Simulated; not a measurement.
The mean radii <r> (bohr) of the occupied orbitals of an atom or ion are listed with their occupations. All-electron calculation, non-relativistic Kohn-Sham, exchange-only B88, spin-polarised, spherical densities, point nucleus. Program: a radial shooting solver on a logarithmic mesh with Libxc functionals.

| orbital | occ. | <r> |
|---|---|---|
| 1s | 2 | 0.01680 |
| 2s | 2 | 0.07040 |
| 2p | 6 | 0.05938 |
| 3s | 2 | 0.1756 |
| 3p | 6 | 0.1666 |
| 3d | 10 | 0.1445 |
| 4s | 2 | 0.3766 |
| 4p | 6 | 0.3765 |
| 4d | 10 | 0.3740 |
| 4f | 14 | 0.3637 |
| 5s | 2 | 0.7848 |
| 5p | 6 | 0.8206 |
| 5d | 10 | 0.9198 |
| 6s | 2 | 1.697 |
| 6p | 6 | 1.869 |

Name the element and its charge. Open shells, if any, are filled with parallel spins first.

Answer. Z = 90, thorium, charge +4: Th4+ in [Rn]. The 1s radius gives Z: for a bare nucleus <r> = 1.5/Z, 0.01667 bohr for Z = 90, and screening makes it slightly larger (0.01680 here). The occupations add up to 86, and the charge is Z minus that.

Time and hardware: the run behind this needed 0.19 s on one thread (processor not recorded).
